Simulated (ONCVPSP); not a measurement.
## What one change does to a pseudopotential (Pu (Z = 94), ONCV)

Pu, optimised norm-conserving Vanderbilt (ONCV), made with ONCVPSP 4.0.1 (PBE, scalar-relativistic). Core [Xe] 4f14 5d10, reference 5f5.5 6s2 6p6 6d0.5 7s2. Waves: 6s+7s: rc 2.60 bohr, ncon 4, nbas 9, qcut 3.6 1/bohr, 2 projectors; 6p: rc 1.90 bohr, ncon 4, nbas 7, qcut 5 1/bohr, 2 projectors, debl 0.6 Ha; 6d: rc 3.55 bohr, ncon 4, nbas 9, qcut 5.1 1/bohr, 3 projectors, debl 0.3 Ha; 5f: rc 1.75 bohr, ncon 3, nbas 8, qcut 9.7 1/bohr, 1 projector. Local part: polynomial inside 1.50 bohr (lpopt 5, dvloc0 0 Ha). Core correction: Teter function, fcfact 2, rcfact 1.4.

In the p channel the program set the typed energies aside and used -0.865, 0.250 Ha.

All-electron outer shells of the reference configuration (PBE, scalar-relativistic, ld1.x):

```
shell  level (eV)  outermost node (bohr)  outermost maximum (bohr)
   5d     -108.03                   0.41                      0.76
   6s      -50.50                   0.75                      1.29
   6p      -23.54                   0.85                      1.56
   7s       -4.13                   1.68                      3.43
   5f       -3.53                   0.42                      0.98
   6d       -1.76                   1.03                      2.38
```

Change: core correction Teter function, fcfact 4.5, rcfact 1.4.

Cutoffs: the cutoffs (Ha) at which the residual kinetic energy of the hardest occupied pseudo-wave falls to 1 and 0.1 mHa per electron; they do not see the model core or the augmentation charge, which bear on the density cutoff. Errors are all-electron minus pseudo energies relative to the spin-unpolarised reference configuration.

**Question.** What does the change do?

**Answer.** The potential gets neither clearly harder nor softer (37 Ha and 41 Ha → 37 Ha and 41 Ha); both files keep a bound ghost (s); of the 4 tests that both files solve, the error grows in 2 and shrinks in 0 by more than 15 % and 0.3 meV (median size 15.5 → 18.1 meV). A model core, the more so a compact one, raises the density cutoff, which this test does not measure.

| quantity | base | changed |
| --- | --- | --- |
| cutoff, loose | 37 Ha | 37 Ha |
| cutoff, tight | 41 Ha | 41 Ha |
| bound ghosts | s | s |
| GHOST(+) flags under 300 eV | p at 124.3 eV | p at 124.3 eV |
| error for 5f6 6s2 6p6 6d0 7s2, meV [ΔE -0.62 eV] | -28 | -29 |
| error for 5f6 6s2 6p6 6d0 7s1, meV [ΔE 5.71 eV] | -18 | -20 |
| error for 5f6 6s2 6p6 6d0 7s0, meV [ΔE 17.43 eV] | -13 | -17 |
| error for 5f6 6s2 6p6 6d0 7s0 7p2, meV [ΔE 5.60 eV] | -9.4 | -13 |
| s: phases at 2.63 bohr within 0.05 rad from the reference energy up to (Ha; the scan ends near 5) | 3.6 | 3.6 |
| p: phases at 1.93 bohr within 0.05 rad from the reference energy up to (Ha; the scan ends near 5) | 3.1 | 3.1 |
| d: phases at 3.60 bohr within 0.05 rad from the reference energy up to (Ha; the scan ends near 5) | 3.1 | 3.1 |
| f: phases at 1.77 bohr within 0.05 rad from the reference energy up to (Ha; the scan ends near 5) | 1.7 | 1.7 |
| rms error of d²Exc/dni dnj with the model core, mHa | 2.25 | 1.66 |

 A true bound ghost makes a file unfit for plane-wave use even where its test errors are small: the radial tests pick states by their node count and pass the ghost by.

The phases are scanned on a grid, which can step over a narrow ghost, so a range of agreement may be shorter than given.

Time and hardware: of two timed runs behind this, the shorter took 8.1 s of wall time and the longer 9.2 s, on one thread (processor not recorded).
